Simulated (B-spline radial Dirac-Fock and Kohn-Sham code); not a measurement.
M3 emission of Rf⁵⁺

System: the Rf⁵⁺ ion, 1s2 2s2 2p6 3s2 3p6 3d10 4s2 4p6 4d10 4f14 5s2 5p6 5d10 5f13 6s2 6p6 (tabulated as the ground configuration, which this calculation does not bear out).

These are calculated numbers from an atomic code on a B-spline grid; the model is independent-particle rates on relativistic LDA orbitals of the hole state (multipoles up to L = 3, Coulomb Auger matrix elements, transition energies from Dirac-Fock).

| line | multipole | energy (eV) | rate (s⁻¹) | share (%) |
| --- | --- | --- | --- | --- |
| M3-M4 | E1 | 702.7 | 3.15e+11 | 0.0710 |
| M3-M5 | E1 | 1015.3 | 9.31e+12 | 2.10 |
| M3-N1 | E1 | 3761.9 | 7.28e+13 | 16.4 |
| M3-N2 | E2 | 3978.7 | 2.83e+11 | 0.0636 |
| M3-N3 | E2 | 4452.0 | 2.47e+11 | 0.0555 |
| M3-N4 | E1 | 4789.1 | 3.20e+13 | 7.21 |
| Mγ | E1 | 4871.1 | 2.31e+14 | 52.1 |
| M3-N6 | E2 | – | 7.55e+11 | 0.170 |
| M3-N7 | E2 | – | 4.51e+12 | 1.01 |
| M3-O1 | E1 | 5485.4 | 1.98e+13 | 4.46 |
| M3-O2 | E2 | 5578.6 | 7.12e+10 | 0.0160 |
| M3-O3 | E2 | 5703.3 | 7.66e+10 | 0.0173 |
| M3-O4 | E1 | 5840.8 | 8.02e+12 | 1.81 |
| M3-O5 | E1 | 5859.4 | 5.97e+13 | 13.4 |
| M3-P1 | E1 | 5954.5 | 4.30e+12 | 0.968 |
| M3-O6 | E2 | 6015.7 | 7.34e+10 | 0.0165 |
| M3-O7 | E2 | 6019.0 | 4.46e+11 | 0.100 |

The listed lines hold 100.0 % of the radiative rate. A dash stands for an energy that rests on an unreliable hole state. The radiative width is 0.292 eV in the length form and 0.291 eV in the velocity form; the two differ because the transition energies are not eigenvalue differences of the potential that gave the orbitals.
